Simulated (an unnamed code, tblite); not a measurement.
Removing and adding an electron: SiC4 (the lowest singlet isomer of a short search). Charge 0, multiplicity 1. Geometry: r2SCAN-D4/def2-SVP. The unnamed code, gas phase; energy differences of separate SCF runs; the oxidised species was run as a doublet alone; the reduced species was run as a doublet alone.

```csv
atom,x (Å),y (Å),z (Å)
Si1,1.4449,-2.4475,0.6584
C2,0.5982,-1.0147,0.2700
C3,-0.0369,0.0620,-0.0187
C4,-0.6834,1.1583,-0.3117
C5,-1.3228,2.2419,-0.5980
```

The xTB rows come from tblite. The structure comes from a short search, and lower isomers may exist.

Question: Estimate orbital energies and vertical ionisation energies and electron affinities at: GFN1-xTB; GFN2-xTB; PBE-D4/def2-TZVP; PBE-D4/def2-TZVPD; r2SCAN-D4/def2-TZVP; r2SCAN-D4/def2-TZVPD; PBE0-D4/def2-TZVP; PBE0-D4/def2-TZVPD.

Answer: 
```
               level  −HOMO (eV)  vertical IE (eV)  −LUMO (eV)  vertical EA (eV)  HOMO–LUMO gap (eV)  IE − EA (eV)                                     remarks
            GFN1-xTB        9.93             13.35        8.32              5.93                1.61          7.42                                           –
            GFN2-xTB        9.65             13.21        7.82              4.31                1.83          8.90                                           –
    PBE-D4/def2-TZVP        6.67              9.55        4.64                 –                2.03             –                                           –
   PBE-D4/def2-TZVPD        6.69                 –        4.66              2.23                2.04             –                HOMO above zero (-1 doublet)
 r2SCAN-D4/def2-TZVP        7.10              9.54        4.62                 –                2.48             –  spin-contaminated (⟨S²⟩ 0.83) (+1 doublet)
r2SCAN-D4/def2-TZVPD        7.11                 –        4.62              2.37                2.49             –                                           –
   PBE0-D4/def2-TZVP        7.77              9.54        3.99                 –                3.77             –  spin-contaminated (⟨S²⟩ 0.86) (+1 doublet)
  PBE0-D4/def2-TZVPD        7.78                 –        4.00              2.37                3.77             –                                           –
```

Run but left out: HF/def2-TZVPP (singlet: restricted singlet, unstable towards broken spin symmetry); MP2/def2-TZVPP, CCSD/def2-TZVPP, CCSD(T)/def2-TZVPP (charge +1 doublet: ⟨S²⟩ 1.63, where a pure state has 0.75).   A HOMO above zero means that the electron is unbound at that level or that self-interaction error raises the level; the energy of removing that electron tells which. Raw xTB energy differences between charge states are shifted by several eV; the methods need an empirical correction for them.

Wall times with 5 atoms in the input: PBE-D4/def2-TZVP single point in the unnamed code (2 runs), 0.6 to 3.5 s each on 4 threads; PBE-D4/def2-TZVPD single point in the unnamed code (2 runs), 0.7 to 4.4 s each on 4 threads; r2SCAN-D4/def2-TZVP single point in the unnamed code (2 runs), 0.9 to 7 s each on 4 threads; PBE0-D4/def2-TZVP single point in the unnamed code (2 runs), 0.85 to 13 s each on 4 threads; PBE0-D4/def2-TZVPD single point in the unnamed code (2 runs), 0.95 to 24 s each on 4 threads; r2SCAN-D4/def2-TZVPD single point in the unnamed code (2 runs), 1.2 to 25 s each on 4 threads. They ran on Intel Xeon 6975P-C. Each time covers all that its run computed. The hosts were shared with other jobs. The unnamed code was a development build.
